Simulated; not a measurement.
Species: CH5SSi, charge 0, doublet. CH5SSi (SMILES [CH2]S[SiH3], doublet).
B3LYP-D3(BJ)/def2-TZVP minimum from the program:
```xyz
8

Si     1.1936    -0.0449     0.6178
S     -0.4126    -0.1771    -0.8076
C     -1.7405     0.3969     0.1212
H      2.3938    -0.5236    -0.0979
H      1.3713     1.3543     1.0661
H      0.9090    -0.8951     1.7954
H     -2.7012     0.4359    -0.3675
H     -1.6388     0.7092     1.1487
```
Charge 0, spin multiplicity 2.

Total energies in cc-pV(D+d)Z, 19 correlated electrons, 11 frozen orbitals. Open shells are spin-unrestricted; no spin-orbit coupling. Cores are frozen in correlated methods. No relativity.

```csv
method,program,energy (Eh),minus CCSDT(Q) (mEh)
HF,unnamed code,-727.22445,423.56
MP2,unnamed code,-727.58017,67.84
CCSD,unnamed code,-727.63404,13.97
CCSD(T),unnamed code,-727.64588,2.13
CCSDT(Q),unnamed code,-727.64801,0.00
```

Rough core times of the program's runs on a shared machine: CCSD(T) under 20 s, CCSDT(Q) 20 min.
